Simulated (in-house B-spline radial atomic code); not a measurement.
Successive ionisation energies of hassium; each step leads to the configuration of the next row (after the last: [Kr] 4d10 4f7). NIST's values go from ground level to ground level; the uncertainty of those that are theory runs from under 0.1 % in few-electron ions to several per cent in heavy many-electron ones. Computed with a radial B-spline atomic code at the basis-set limit: non-relativistic Hartree-Fock, average of the configuration, point nuclei.

For ions that NIST doesn't list, the configuration is carried over from the isoelectronic series.

This level leaves out relativity, spin-orbit splitting included, which matters for heavy ions.

| ion | configuration | ionisation energy (eV) | highest orbital | largest mean radius (bohr) |
| --- | --- | --- | --- | --- |
| Hs45+ | [Kr] 4d10 4f14 5s2 5p1 | 1757.0 | 5p | 0.52803 |
| Hs46+ | [Kr] 4d10 4f14 5s2 | 1873.0 | 5s | 0.52209 |
| Hs47+ | [Kr] 4d10 4f14 5s1 | 1919.3 | 5s | 0.5196 |
| Hs48+ | [Kr] 4d10 4f14 | 2688.3 | 4f | 0.29039 |
| Hs49+ | [Kr] 4d10 4f13 | 2775.0 | 4f | 0.28929 |
| Hs50+ | [Kr] 4d10 4f12 | 2862.8 | 4f | 0.28819 |
| Hs51+ | [Kr] 4d10 4f11 | 2951.5 | 4f | 0.28709 |
| Hs52+ | [Kr] 4d10 4f10 | 3041.2 | 4f | 0.28599 |
| Hs53+ | [Kr] 4d10 4f9 | 3131.9 | 4f | 0.2849 |
| Hs54+ | [Kr] 4d10 4f8 | 3223.7 | 4f | 0.2838 |

Run times: 11 timed runs behind this took 0.05 to 0.18 s of wall time each (median 0.08 s), on one thread (processor not recorded).
